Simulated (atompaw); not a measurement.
# Pseudopotential generation for arsenic: PAW (atompaw), PBE, scalar-relativistic.

arsenic, PAW, made with atompaw 4.2.0.5 (PBE, scalar-relativistic). Core [Ne], reference 3s2 3p6 3d10 4s2 4p3. Waves: 3s (bound): rc 0.95 bohr; 4s (bound): rc 0.95 bohr; 3p (bound): rc 0.95 bohr; 4p (bound): rc 0.95 bohr; 3d (bound): rc 0.70 bohr; 3d channel at -2.45 Ry: rc 0.70 bohr. Local part: ultrasoft scheme with l = 3 at 0.5 Ry, radius 0.75 bohr. Core correction: smooth core density matched at 0.80 bohr. Augmentation charge: besselshape compensation charge, radius 0.75 bohr; PAW radius 0.95 bohr; waves and projectors: custom rrkj gramschmidtortho.

Q: Does this generation succeed?

A: No. atompaw 4.2.0.5 stopped with "atompaw: The overlap operator has at least one negative eigenvalue!": the overlap operator built from these waves and projectors is not positive definite.

Timing: the atompaw run behind this lasted 8.7 s of wall time on one thread (processor not recorded).
